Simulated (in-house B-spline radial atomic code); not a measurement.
# Response and correlation of the oganesson ion Og¹⁰⁰⁺

Closed shell [Ne] 3s2 3p6. Computed with an all-electron radial atomic-structure program (B-spline basis): Dirac-Hartree-Fock, relativistic RPA (time-dependent Dirac-Hartree-Fock) for the response and second-order many-body perturbation theory for correlation, no-pair Dirac-Coulomb Hamiltonian, finite nucleus.

The configuration is carried over from the isoelectronic series.

Command:
```bash
python run_mb.py task.json out
```
Settings (nuclear radius in fm, box in bohr, cutoff in hartree):
```
basis_form          2
Z                   118
core_configuration  [Ne] 3s2 3p6
rms_radius          6.13519
mass_number         295
speed_of_light      137.036
box_radius          1.121
lmax                7
intervals           53
virtual_cutoff      348100.0
```

Cost of the run: 1.9 s on 1 thread of Intel(R) Xeon(R) 6975P-C, on a shared host.

```
multipole (bohr³, bohr⁵, bohr⁷)   uncoupled  coupled RPA
                         dipole  0.00040386   0.00041057
                     quadrupole  1.6976e-06   1.7237e-06
                       octupole  5.6835e-08            ?
```

**Question.** What is the coupled octupole polarisability?

**Answer.** 6.8712e-08 atomic units, +21 % against the uncoupled value.

**Question.** Which subshells carry the dipole polarisability?

**Answer.** 3p3/2 90.6 %, 3p1/2 8.1 %, 2p3/2 0.6 %.

**Question.** What does the dipole shielding factor come to?

**Answer.** The dipole shielding factor is 0.154, against the exact N/Z = 18/118 = 0.153 of the non-relativistic theorem.

Dipole polarisability at imaginary frequency:

```json
{"u (Eh)": "0", "α(iu) (bohr³)": "0.0004106"}
{"u (Eh)": "20.3", "α(iu) (bohr³)": "0.000335"}
{"u (Eh)": "50.8", "α(iu) (bohr³)": "0.0002073"}
{"u (Eh)": "102", "α(iu) (bohr³)": "0.0001166"}
{"u (Eh)": "152", "α(iu) (bohr³)": "8.199e-05"}
{"u (Eh)": "203", "α(iu) (bohr³)": "6.251e-05"}
{"u (Eh)": "305", "α(iu) (bohr³)": "4.091e-05"}
{"u (Eh)": "406", "α(iu) (bohr³)": "2.932e-05"}
{"u (Eh)": "508", "α(iu) (bohr³)": "2.214e-05"}
{"u (Eh)": "711", "α(iu) (bohr³)": "1.411e-05"}
{"u (Eh)": "1020", "α(iu) (bohr³)": "8.385e-06"}
{"u (Eh)": "1520", "α(iu) (bohr³)": "4.509e-06"}
{"u (Eh)": "2030", "α(iu) (bohr³)": "2.792e-06"}
{"u (Eh)": "3050", "α(iu) (bohr³)": "1.37e-06"}
{"u (Eh)": "5080", "α(iu) (bohr³)": "5.359e-07"}
{"u (Eh)": "10200", "α(iu) (bohr³)": "1.413e-07"}
```

**Question.** What dispersion coefficients follow for two such ions (the dispersion part alone)?

**Answer.** C6 = (3/π)∫α(iu)²du = 7.367e-06 hartree·bohr⁶ and C8 = 2.99e-07 hartree·bohr⁸.

Lowest J = 1 odd-parity excitations:

```csv
energy (eV),oscillator strength,leading channel,weight
477.26,0.015,3p3/2 → d3/2,0.997
1224.8,0.561,3p3/2 → d5/2,0.997
4580.7,1.06,3p1/2 → d3/2,1.0
6218.8,0.708,3p3/2 → s1/2,1.0
8163.9,0.175,3p3/2 → d3/2,0.999
8445.7,1.56,3p3/2 → d5/2,0.999
10273,0.0596,3p1/2 → s1/2,0.999
10668,0.105,3p3/2 → s1/2,0.999
```

Second-order correlation energy by the highest angular momentum of the excited pair (hartree): s -0.06923, p -0.3315, d -0.6646, f -0.1366, g -0.05056, h -0.01834, i -0.008257, k -0.004227.

**Question.** What is the second-order correlation energy at the partial-wave limit?

**Answer.** The listed waves sum to -1.2834 hartree; extrapolating the increments as (l + 1/2)⁻⁴ gives -1.292 hartree, -1.95 eV per electron.
